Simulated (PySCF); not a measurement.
CH2NO, charge -1, singlet, at a GFN2-xTB geometry (a state made from the parent by changing its charge); PySCF with M062X/6-31G**.

The PySCF input:
```python
from pyscf import gto, scf, dft

mol = gto.Mole()
mol.atom = '''
    N     0.894618   -0.770007   -0.053852
    C    -0.274141   -0.220657    0.049682
    O    -0.643587    0.970864    0.008445
    H     1.606458   -0.039875   -0.194280
    H    -1.075245   -1.013047    0.205591
'''
mol.basis = '6-31g**'
mol.charge = -1
mol.spin = 0
mol.verbose = 4
mol.build()

mf = dft.RKS(mol)
mf.xc = 'm062x'
mf.level_shift = 0.5
mf.max_cycle = 100
mf.kernel()
mf.analyze()
```

What the program printed (banner, timings and long lists left out):

```
PySCF version 2.14.0

[INPUT] verbose = 4
[INPUT] num. atoms = 5
[INPUT] num. electrons = 24
[INPUT] charge = -1
[INPUT] spin (= nelec alpha-beta = 2S) = 0
[INPUT] symmetry False subgroup None
[INPUT] Mole.unit = angstrom
[INPUT] Symbol           X                Y                Z      unit          X                Y                Z       unit  Magmom
[INPUT]  1 N      0.894618000000  -0.770007000000  -0.053852000000 AA    1.690583006106  -1.455102343998  -0.101765531260 Bohr   0.0
[INPUT]  2 C     -0.274141000000  -0.220657000000   0.049682000000 AA   -0.518051409514  -0.416981297468   0.093885373321 Bohr   0.0
[INPUT]  3 O     -0.643587000000   0.970864000000   0.008445000000 AA   -1.216203167330   1.834667064200   0.015958737122 Bohr   0.0
[INPUT]  4 H      1.606458000000  -0.039875000000  -0.194280000000 AA    3.035765650617  -0.075352829217  -0.367135991481 Bohr   0.0
[INPUT]  5 H     -1.075245000000  -1.013047000000   0.205591000000 AA   -2.031918566808  -1.914381381312   0.388510683675 Bohr   0.0

nuclear repulsion = 64.1336816274904
number of shells = 24
number of NR pGTOs = 95
number of NR cGTOs = 52
basis = 6-31g**
ecp = {}

******** <class 'pyscf.dft.rks.RKS'> ********
method = RKS
initial guess = minao
damping factor = 0
level_shift factor = 0.5
DIIS = <class 'pyscf.scf.diis.CDIIS'>
diis_start_cycle = 1
diis_space = 8
diis_damp = 0
SCF conv_tol = 1e-09
SCF conv_tol_grad = None
SCF max_cycles = 100
direct_scf = True
direct_scf_tol = 1e-13
XC library pyscf.dft.libxc version 7.1.2
    S. Lehtola, C. Steigemann, M. J. T. Oliveira, and M. A. L. Marques,  SoftwareX 7, 1–5 (2018)
XC functionals = m062x
    Y. Zhao and D. G. Truhlar,  Theor. Chem. Acc. 120, 215 (2008)
    Y. Zhao and D. G. Truhlar,  Theor. Chem. Acc. 120, 215 (2008)
radial grids:
    Treutler-Ahlrichs [JCP 102, 346 (1995); DOI:10.1063/1.469408] (M4) radial grids

becke partition: Becke, JCP 88, 2547 (1988); DOI:10.1063/1.454033
pruning grids: <function nwchem_prune>
grids dens level: 3
symmetrized grids: False
atomic radii adjust function: <function treutler_atomic_radii_adjust>
small_rho_cutoff = 0
Set gradient conv threshold to 3.16228e-05
Initial guess from minao.
tot grids = 61720
init E= -169.47934861661
  HOMO = -0.0821888341697612  LUMO = 0.380921533928281  gap/eV = 12.60187
cycle= 1 E= -169.025760124875  delta_E= 0.454  |g|= 0.922  |ddm|= 2.19
  HOMO = 0.105822657692086  LUMO = 0.858625384557099  gap/eV = 20.48481
cycle= 2 E= -169.164622993881  delta_E= -0.139  |g|= 0.508  |ddm|= 0.967
  HOMO = -0.0232295687723774  LUMO = 0.869459922709465  gap/eV = 24.29132
cycle= 3 E= -169.204037864883  delta_E= -0.0394  |g|= 0.155  |ddm|= 0.274
  HOMO = -0.0330396762007075  LUMO = 0.864496540416853  gap/eV = 24.42320
cycle= 4 E= -169.208220356482  delta_E= -0.00418  |g|= 0.0511  |ddm|= 0.111
  HOMO = -0.0317717527189751  LUMO = 0.864149376513374  gap/eV = 24.37926
cycle= 5 E= -169.20877605852  delta_E= -0.000556  |g|= 0.0125  |ddm|= 0.0569
  HOMO = -0.0323726225374115  LUMO = 0.863790979019662  gap/eV = 24.38585
cycle= 6 E= -169.20883742115  delta_E= -6.14e-05  |g|= 0.0042  |ddm|= 0.0307
  HOMO = -0.0325855285573908  LUMO = 0.863414084134807  gap/eV = 24.38139
cycle= 7 E= -169.208848616295  delta_E= -1.12e-05  |g|= 0.00198  |ddm|= 0.0153
  HOMO = -0.0325717299670183  LUMO = 0.863507319048242  gap/eV = 24.38355
cycle= 8 E= -169.208851471616  delta_E= -2.86e-06  |g|= 0.000919  |ddm|= 0.00811
  HOMO = -0.0326872849648305  LUMO = 0.863396517357985  gap/eV = 24.38368
cycle= 9 E= -169.2088521666  delta_E= -6.95e-07  |g|= 0.000458  |ddm|= 0.0041
  HOMO = -0.0326740071485494  LUMO = 0.863415701799788  gap/eV = 24.38384
cycle= 10 E= -169.208852348252  delta_E= -1.82e-07  |g|= 0.000235  |ddm|= 0.00206
  HOMO = -0.0326891758153751  LUMO = 0.863406416911918  gap/eV = 24.38400
cycle= 11 E= -169.208852397026  delta_E= -4.88e-08  |g|= 0.000126  |ddm|= 0.00106
  HOMO = -0.0326889038796514  LUMO = 0.863406524579513  gap/eV = 24.38400
cycle= 12 E= -169.208852410484  delta_E= -1.35e-08  |g|= 6.53e-05  |ddm|= 0.000538
  HOMO = -0.0326907626237798  LUMO = 0.863405606946756  gap/eV = 24.38402
cycle= 13 E= -169.208852414048  delta_E= -3.56e-09  |g|= 3.61e-05  |ddm|= 0.000273
  HOMO = -0.0326907352560264  LUMO = 0.863405627421073  gap/eV = 24.38402
cycle= 14 E= -169.208852415058  delta_E= -1.01e-09  |g|= 1.9e-05  |ddm|= 0.000142
  HOMO = -0.0326907072055098  LUMO = 0.863405766616121  gap/eV = 24.38403
cycle= 15 E= -169.208852415331  delta_E= -2.73e-10  |g|= 1.03e-05  |ddm|= 7.31e-05
  HOMO = -0.0326889611619148  LUMO = 0.363406714975376  gap/eV = 10.77831
Extra cycle  E= -169.20885241541  delta_E= -7.86e-11  |g|= 1.06e-05  |ddm|= 6.42e-05
converged SCF energy = -169.20885241541
**** SCF Summaries ****
Total Energy =                        -169.208852415410036
Nuclear Repulsion Energy =              64.133681627490432
One-electron Energy =                 -363.991911645815208
Two-electron Energy =                  130.649377602914740
Two-electron Coulomb Energy =          152.530872062704162
DFT Exchange-Correlation Energy =      -21.881494459789423
HOMO-LUMO gap [eV] =                    10.778312344224725
**** MO energy ****
MO #1   energy= -19.3260140324672  occ= 2
MO #2   energy= -14.4546216238753  occ= 2
MO #3   energy= -10.3648469736504  occ= 2
MO #4   energy= -0.86168450141292  occ= 2
MO #5   energy= -0.69226110690097  occ= 2
MO #6   energy= -0.402626397647181 occ= 2
MO #7   energy= -0.256131117205569 occ= 2
MO #8   energy= -0.250470961637068 occ= 2
MO #9   energy= -0.199742841701779 occ= 2
MO #10  energy= -0.0880761758536441 occ= 2
MO #11  energy= -0.0513661399899106 occ= 2
MO #12  energy= -0.0326889611619148 occ= 2
MO #13  energy= 0.363406714975376  occ= 0
MO #14  energy= 0.385286155558108  occ= 0
MO #15  energy= 0.427275788657575  occ= 0
MO #16  energy= 0.576472984395211  occ= 0
MO #17  energy= 0.660179373829508  occ= 0
MO #18  energy= 0.839423857166208  occ= 0
MO #19  energy= 0.890547002216759  occ= 0
MO #20  energy= 1.00352373580042   occ= 0
 ** Mulliken pop on meta-lowdin orthogonal AOs  **
 ** Mulliken pop  **
 ** Mulliken atomic charges  **
charge of    0N =     -0.66139
charge of    1C =      0.24420
charge of    2O =     -0.68416
charge of    3H =      0.12691
charge of    4H =     -0.02557

WARN: System has nonzero charge -1; the dipole moment is origin-dependent.
Location of origin: [0. 0. 0.]

Dipole moment(X, Y, Z, Debye):  0.01216,  0.20014, -0.01606
```
